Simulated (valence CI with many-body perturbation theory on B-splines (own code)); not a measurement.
Values are calculated unless marked as measured or tabulated.
# Energy levels of Lr LIV

Level of theory: configuration interaction combined with many-body perturbation theory (CI+MBPT): four valence electrons over a frozen Dirac-Fock core [Kr] 4d10, radial functions for each j: 7 s, 7 p, 7 d, 7 f, 4 g, 2 h, with the one-electron correlation potential Σ1 (screened to all orders), the two-electron term Σ2, the three-electron term Σ3, Breit, model QED; selected single and double excitations, second order for the rest, scaled by the run's own slope (own B-spline code, finite nucleus).

No measured spectrum was set against this ion. As an estimate, large intervals hold to a few tenths of a per cent, small ones and those within an open d or f shell to about a per cent. The list stops below the first excitations out of the core.

Levels 91 to 107 of 107, with energies above the lowest level, (4f5/2^4) J=4. "Leading %" is the weight of the configuration and term that name the level; weights of strongly mixed levels are sums over their largest components and can fall short. In the jj column 3d3/2^4 stands for four electrons in 3d with j = 3/2.

| No. | Configuration | Term | J | E (eV) | Leading % | Second component | Leading jj |
| --- | --- | --- | --- | --- | --- | --- | --- |
| 91 | 4f⁴ | ³G | 5 | 103.63 | 45 | 26 % 4f⁴ ³H | 4f5/2 4f7/2^3 (93 %) |
| 92 | 4f⁴ | ³P | 0 | 104.36 | 70 | 30 % 4f⁴ ¹S | 4f5/2^2 4f7/2^2 (50 %) |
| 93 | 4f⁴ | ³K | 8 | 109.19 | 48 | 21 % 4f⁴ ⁵I | 4f7/2^4 (97 %) |
| 94 | 4f⁴ | ¹G | 4 | 111.27 | 62 | 23 % 4f⁴ ³F | 4f5/2 4f7/2^3 (72 %) |
| 95 | 4f⁴ | ³F | 3 | 112.64 | 68 | 16 % 4f⁴ ³D | 4f5/2 4f7/2^3 (99 %) |
| 96 | 4f⁴ | ¹I | 6 | 113.23 | 64 | 22 % 4f⁴ ³H | 4f5/2 4f7/2^3 (96 %) |
| 97 | 4f⁴ | ¹H | 5 | 113.72 | 41 | 31 % 4f⁴ ³H | 4f5/2 4f7/2^3 (64 %) |
| 98 | 4f⁴ | ¹D | 2 | 115.67 | 36 | 21 % 4f⁴ ³P | 4f7/2^4 (84 %) |
| 99 | 4f⁴ | ³P | 1 | 116.65 | 84 | 13 % 4f⁴ ³D | 4f5/2 4f7/2^3 (98 %) |
| 100 | 4f⁴ | ³H | 5 | 118.57 | 42 | 26 % 4f⁴ ¹H | 4f7/2^4 (58 %) |
| 101 | 4f⁴ | ¹S | 0 | 120.34 | 76 | 20 % 4f⁴ ³P | 4f5/2^2 4f7/2^2 (43 %) |
| 102 | 4f⁴ | ¹D | 2 | 120.46 | 54 | 26 % 4f⁴ ³P | 4f5/2 4f7/2^3 (49 %) |
| 103 | 4f⁴ | ³H | 6 | 125.37 | 52 | 18 % 4f⁴ ¹I | 4f7/2^4 (91 %) |
| 104 | 4f⁴ | ³F | 4 | 126.31 | 42 | 24 % 4f⁴ ¹G | 4f7/2^4 (93 %) |
| 105 | 4f⁴ | ¹G | 4 | 128.46 | 34 | 26 % 4f⁴ ³G | 4f7/2^4 (80 %) |
| 106 | 4f⁴ | ¹D | 2 | 137.05 | 45 | 22 % 4f⁴ ³D | 4f7/2^4 (75 %) |
| 107 | 4f⁴ | ¹S | 0 | 152.23 | 54 | 44 % 4f⁴ ³P | 4f7/2^4 (80 %) |

Timing: the run behind this needed 2.4 min (wall time) on one thread of Intel Xeon at 2.3 GHz. The host was shared with other jobs, which can slow a run.
